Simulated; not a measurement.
CH4AlNO can be A, `[OH][Al]1[CH2][NH]1`, or B, `[NH2][Al]1[CH2][O]1`.

Gas-phase electronic energies from the program, PBE0-D4/def2-TZVP geometries. CCSD(T)/CBS is the MP2 limit (def2-TZVPP, def2-QZVPP) plus CCSD(T) − MP2 in def2-TZVPP, frozen cores. DFT in def2-TZVPP. B3LYP here is the variant with VWN-RPA as its local correlation; programs differ in this. One conformer a species, not always the lowest.

(1) Which is lower in electronic energy at CCSD(T)/CBS, and by how much? (Estimate.)

(2) Give E(B) − E(A) in kcal/mol with MP2/def2-TZVPP, ωB97M-V, CCSD(T)/def2-TZVPP, B3LYP-D4, BLYP-D4, CCSD(T)/def2-SVP, PBE-D4. (Best estimate.)

(3) Does the order hold for the free energy at 298.15 K (harmonic terms from PBE0-D4)? (Best estimate.)

Largest T1 diagnostic: 0.014.

Results:

(1) The calculation gave: A, by 3.2 kcal/mol.

(2) Computed: MP2/def2-TZVPP 3.8, ωB97M-V 2.5, CCSD(T)/def2-TZVPP 3.0, B3LYP-D4 1.9, BLYP-D4 1.0, CCSD(T)/def2-SVP 2.7, PBE-D4 1.7. None reverses the order clearly.

(3) The program gave: Yes: G(B) − G(A) = +3.4 kcal/mol, for one conformer each.

From PBE to PBE0 (25 % exact exchange), in def2-TZVPP and without D4, E(B) − E(A) moves by +1.1 kcal/mol. Leaving LDA and LC-ωPBE aside and taking each functional with its dispersion term where it has one, the values, not all of them listed here, spread over 2.5 kcal/mol, from BLYP-D4 to PBE-QIDH. LDA lies +1.3 kcal/mol from PBE without D4.

Wall-clock times of runs on species here (8 atoms): BLYP-D4/def2-TZVPP single point (2 runs), 1.7 to 1.9 s each; PBE0-D4/def2-TZVPP single point (2 runs), 2.6 to 2.9 s each; wB97M-V/def2-TZVPP single point (2 runs), 9.5 to 11 s each; PBE0-D4/def2-TZVP vibrational analysis (2 runs), 87 to 96 s each. They ran on 2 threads of Arm Neoverse V1 or Arm Neoverse V2. The hosts were shared with other jobs. The program was a development build.
